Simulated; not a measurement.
Isolated molecules relaxed with PBE0-D4/def2-TZVP; ΔE leaves out vibrations. CCSD(T)/CBS is the MP2 limit (def2-TZVPP, def2-QZVPP) plus CCSD(T) − MP2 in def2-TZVPP, frozen cores. This one scheme is used for every species. DFT in def2-TZVPP. B3LYP here is the variant with VWN-RPA as its local correlation; programs differ in this. One conformer a species, not always the lowest.

`[CH3][Al]([NH2])[AlH2]` + `C=O` → `[CH3][Al]([NH2])[CH]=O` + `[AlH3]`  (formal exchange of groups at the Al–Al bond)

**Question.** Is it downhill or uphill in electronic energy at CCSD(T)/CBS, and by how much? (Estimate.)

**Answer.** The program gave: Uphill: ΔE = +0.19 eV.

**Question.** What do these levels give: r2SCAN-D4, B3LYP-D4, PBE, r2SCAN, PBE0, HF/CBS(def2)? (An estimate is asked.)

**Answer.** The calculation gave: r2SCAN-D4 0.17, B3LYP-D4 0.13, PBE 0.27, r2SCAN 0.18, PBE0 0.28, HF/CBS(def2) 0.17 eV.

Largest T1 diagnostic among the species: 0.015.

Wall times of runs on species here: CCSD(T)/def2-TZVPP single point (4 runs), 0.85 s to 6.6 min each. They ran on 2 to 4 threads of Arm Neoverse V1 or Arm Neoverse V2 (where recorded). Some shared hosts; development build.
